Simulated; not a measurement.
Consider the ligand exchange at the Si–C bond: `N=C([SiH3])CCl` + `[OH][MgH]` → `[MgH][O][SiH3]` + `N=CCCl`.

Calculated with an electronic-structure code (gas phase, PBE0-D4/def2-TZVP geometries, no zero-point term in ΔE). CCSD(T)/CBS adds triple-zeta CCSD(T) − MP2 to the extrapolated MP2 energy (def2 sets, frozen cores). For Mg outer-core shells are correlated without core-valence functions, which leaves a few kJ/mol of doubt a bond. One conformer a species, not always the lowest.

```tsv
species	CCSD/def2-TZVPP energy (Eh)
`N=C([SiH3])CCl`	-883.05886
`[OH][MgH]`	-276.16454
`[MgH][O][SiH3]`	-566.46157
`N=CCCl`	-592.81547
```

(1) Work out ΔE.

Largest T1 diagnostic among the species: 0.012.

Results:

(1) ΔE = (-566.46157) + (-592.81547) − (-883.05886) − (-276.16454) = -0.05364 Eh = -1.46 eV. CCSD(T)/CBS gives -1.39 eV.

The D4 term adds +0.06 eV with B3LYP and +0.03 eV with PBE0; it sums over pairs of atoms, weighted by their polarisabilities, and B3LYP, whose exchange is more repulsive, gets the larger term. In def2-TZVPP, CCSD(T) changes the Hartree–Fock value by +0.26 eV (the triples alone add +0.04 eV) and MP2 changes it by +0.27 eV. From PBE to PBE0 (25 % exact exchange), in def2-TZVPP and without D4, ΔE moves by −0.08 eV.

B3LYP here is the variant with VWN-RPA as its local correlation; programs differ in this.

Wall-clock times of runs on species here (4 to 11 atoms): PBE0-D4/def2-TZVPP single point (4 runs), 0.4 to 3.1 s each; PBE0-D4/def2-TZVP vibrational analysis (3 runs), 4.2 to 96 s each. They ran on 2 to 4 threads of Arm Neoverse V1 or Arm Neoverse V2 (where recorded). Some hosts were shared, and the program was a development build.
